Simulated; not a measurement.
## Energy profile

The step: CH₄F₂Si ([CH3][SiH]([F])[F]) → CH₂F₂Si ([CH2][Si]([F])[F]) + H₂; bonds formed: H2–H4; bonds broken: Si1–H2, C3–H4 (atoms numbered as in the saddle structure below).

| atom | x (Å) | y (Å) | z (Å) |
| --- | --- | --- | --- |
| Si1 | -0.4471 | 0.2404 | 0.4626 |
| H2 | 0.1242 | -1.3268 | 1.0081 |
| C3 | 0.4502 | 0.3413 | -0.9917 |
| H4 | 0.5184 | -1.0688 | 0.1773 |
| F5 | -0.0275 | 0.9578 | 1.7989 |
| F6 | -1.9594 | -0.1901 | 0.5268 |
| H7 | -0.0172 | 0.1139 | -1.9434 |
| H8 | 1.3583 | 0.9324 | -1.0386 |

Electronic energies by CCSD(T) at an estimated basis limit (MP2 extrapolated from triple and quadruple zeta, plus CCSD(T) − MP2 in triple zeta), on PBE0-D4/def2-TZVP structures; CH$_{4}$F$_{2}$Si, closed shell; no counterpoise correction. Basis: def2-TZVPP and def2-QZVPP; cores frozen in the correlated methods. Extrapolation: Hartree–Fock as exp(−7.88 √X), correlation as X^−2.97.

(1) Give the profile in eV, counted from the start structure. (To be estimated.)

T1 diagnostic: at most 0.014.

Answers

(1) By the calculation:
```json
{"point": "start structure", "eV": "0.000"}
{"point": "saddle", "eV": "3.990"}
{"point": "end structure", "eV": "3.125"}
{"point": "separated: CH$_{2}$F$_{2}$Si (linked as [CH2][Si]([F])[F]; Si1, C3, F5, F6, H7, H8; singlet) + H$_{2}$ (H2, H4; singlet)", "eV": "3.157"}
```

For scale, one of the runs: CCSD(T)/def2-TZVPP, 191 basis functions, launched by `dft run in.yaml --threads 2 --pin off --events-out ev --progress --plain --max-ram 4352MiB`. Hardware: 2 CPU threads of an AMD EPYC 9R45, shared host. Wall time 25 s; peak host memory 2.2 GiB.
